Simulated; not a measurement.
`BC1=C(C)S1` + `[NH2][Al]([F])[SH]` → `B[NH][Al]([F])[SH]` + `CC1=CS1`  (ligand exchange at a B–C bond)

Calculated with an electronic-structure code (gas phase, PBE0-D4/def2-TZVP geometries, no zero-point term in ΔE). CBS: MP2 limit from def2 TZ/QZ plus the TZ coupled-cluster correction, frozen cores. DFT in def2-TZVPP. HSE06 is defined as in plane-wave codes. One conformer a species, not always the lowest. Close contacts that the SMILES don't draw, and that count in the energies: H···Al 2.02 Å in `B[NH][Al]([F])[SH]`.

(1) Is it downhill or uphill in electronic energy at CCSD(T)/CBS, and by how much? (Estimate.)

(2) What do these levels give: r2SCAN-D4, PBE0-D4, r2SCANh-D4, ωB97M-V, B2PLYP, PBE-QIDH, r2SCAN, HSE06, RPA@PBE/def2-TZVPP, MP2/def2-SVP, MP2/def2-TZVPP, MP2/CBS(def2)? (Estimate.)

Largest T1 diagnostic among the species: 0.018.

Answers

(1) Computed: Downhill: ΔE = -51.7 kJ/mol.

(2) Computed: r2SCAN-D4 -30.8, PBE0-D4 -41.5, r2SCANh-D4 -35.5, ωB97M-V -53.1, B2PLYP -36.3, PBE-QIDH -49.1, r2SCAN -30.8, HSE06 -40.3, RPA@PBE/def2-TZVPP -46.0, MP2/def2-SVP -67.7, MP2/def2-TZVPP -49.3, MP2/CBS(def2) -50.2 kJ/mol.

From r2SCAN to r2SCAN0 (25 % exact exchange), in def2-TZVPP and without D4, ΔE moves by −11.1 kJ/mol. In def2-TZVPP, CCSD(T) changes the Hartree–Fock value by −7.8 kJ/mol (the triples alone add +3.0 kJ/mol) and MP2 changes it by −6.2 kJ/mol.

Wall-clock times of runs on species here (7 to 10 atoms): CCSD(T)/def2-SVP single point (4 runs), 1.9 to 8 s each; PBE0-D4/def2-TZVP vibrational analysis (4 runs), 80 s to 3.8 min each. They ran on 2 to 4 threads of various Arm Neoverse and Intel Xeon processors (where recorded). Some hosts were shared with other jobs. The program was a development build.
